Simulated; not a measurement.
Valence configurations of Np IV (all share [Rn]). Method: scalar-relativistic Kohn-Sham, SCAN, spin-polarised, spherical densities, finite nucleus; open shells are filled with parallel spins first (spin-orbit coupling, left out, can overturn this in heavy ions); meta-GGA in the generalised Kohn-Sham scheme; Fermi nuclear charge, rms radius 5.7436 fm; computed with a radial shooting solver on a logarithmic mesh with Libxc functionals. Order these by energy: 5f2 6d2; 5f3 6d1; 5f2 6d1 7p1; 5f2.5 6d1.5; 5f4; 5f3.5 7p0.5; 5f3 7p1; 5f3.5 6d0.5.

Answer. From the lowest, in eV above it: 5f4 0.000; 5f3.5 6d0.5 2.793; 5f3 6d1 6.084; 5f3.5 7p0.5 6.525; 5f2.5 6d1.5 9.912; 5f3 7p1 13.979; 5f2 6d2 14.300; 5f2 6d1 7p1 23.166. NIST lists [Rn] 5f4 as the ground configuration; this level of theory agrees among the configurations tried. The energies are those of spherical high-spin densities, not of single terms. No valid solution was reached for [Rn] 5f3.5 7s0.5; [Rn] 5f3 7s1.

Cost: 10 timed runs behind this (2 unconverged or failed) lasted 0.38 to 0.47 s of wall time each (median 0.46 s), on one thread (processor not recorded).
